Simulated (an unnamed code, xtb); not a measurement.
## C2H4ClKSi: which of two structures lies lower

Structure X: a singlet given by its coordinates. Structure Y: a singlet given by its coordinates. Both are isolated molecules in the gas phase, relaxed with PBE0-D3(BJ)/def2-SVP.

X (Å):

| atom | x (Å) | y (Å) | z (Å) |
| --- | --- | --- | --- |
| C | -0.8723 | -3.1526 | -2.5501 |
| C | 0.5935 | -2.9354 | -2.7491 |
| Cl | -0.0710 | 0.0992 | -3.5502 |
| K | 2.5352 | 1.2426 | -4.1230 |
| Si | 1.5229 | -1.5518 | -3.2293 |
| H | -1.4468 | -2.2370 | -2.7568 |
| H | -1.1059 | -3.4677 | -1.5160 |
| H | -1.2644 | -3.9494 | -3.2093 |
| H | 1.2303 | -3.8159 | -2.5575 |

Close contacts (Å): C1–C2 1.50, C2–Si5 1.73, Cl3–K4 2.90, Cl3–Si5 2.32, K4–Si5 3.10, C1–H6 1.10, C1–H7 1.11, C1–H8 1.11, C2–H9 1.10.

Y (Å):

| atom | x (Å) | y (Å) | z (Å) |
| --- | --- | --- | --- |
| C | -1.1206 | -1.0039 | -0.8064 |
| C | -0.2233 | -0.2902 | -0.0950 |
| Cl | 1.3029 | -2.4596 | -2.1884 |
| K | 0.2913 | 0.0791 | -3.1759 |
| Si | -0.9256 | -2.6600 | -1.7664 |
| H | -1.3412 | -2.0134 | -3.1290 |
| H | -2.1767 | -0.6965 | -0.7007 |
| H | -0.5112 | 0.5397 | 0.5622 |
| H | 0.8396 | -0.5691 | -0.0962 |

Close contacts (Å): C1–C2 1.35, C1–K4 2.96, C1–Si5 1.92, C2–K4 3.15, Cl3–K4 2.91, Cl3–Si5 2.28, K4–Si5 3.31, C1–H7 1.10, C2–H8 1.10, C2–H9 1.10, K4–H6 2.65, Si5–H6 1.56.

Question: Estimate which is lower in electronic energy at CCSD(T)/def2-SVP + ΔMP2/def2-TZVPP, and by roughly how much.

Answer: The CCSD(T)/def2-SVP + ΔMP2/def2-TZVPP calculation puts structure Y lower, by 5.5 kcal/mol.

The same difference at several levels:

```csv
level,geometry,E(Y) − E(X) (kcal/mol),departure from the last row (kcal/mol),"job, with rough time for the two"
PBE0-D3(BJ)/def2-SVP,PBE0-D3(BJ)/def2-SVP,−3.9,+1.5,"optimisation, 2.7 min"
HF/def2-SVP,PBE0-D3(BJ)/def2-SVP,−7.9,−2.4,part of the CCSD(T) run
MP2/def2-SVP,PBE0-D3(BJ)/def2-SVP,−3.7,+1.8,part of the CCSD(T) run
CCSD(T)/def2-SVP,PBE0-D3(BJ)/def2-SVP,−5.2,+0.2,single point
CCSD(T)/def2-SVP + ΔMP2/def2-TZVPP,PBE0-D3(BJ)/def2-SVP,−5.5,,"single point, 61 s"
```

The levels shown agree on the order. The largest departure from CCSD(T)/def2-SVP + ΔMP2/def2-TZVPP is that of HF/def2-SVP, 2.4 kcal/mol. Levels run at GFN2-xTB geometries aren't shown. The last row adds to CCSD(T) the change of the MP2 difference between the two basis sets, here −0.2 kcal/mol.

With harmonic frequencies from PBE0-D3(BJ)/def2-SVP (ideal gas, rigid rotor, one conformer each, 1000 K, 1 atm): on the last row, ΔE + ΔZPE = −7.5 kcal/mol. A mode under 50 cm⁻¹ makes harmonic enthalpies and free energies unreliable, so none is given.

The correlated steps freeze 17 core orbitals; the last core shell of K is correlated, in a basis made for valence electrons. Run with the unnamed code; the last row on 2 threads of Intel(R) Xeon(R) Processor @ 2.50GHz (Skylake/Cascade Lake) on a shared host.

Timing: 14 timed runs behind this (inputs of 9 atoms), on 2 threads of Intel Xeon at 2.5 GHz (Skylake/Cascade Lake). The machines were shared, and the unnamed code was a development build.
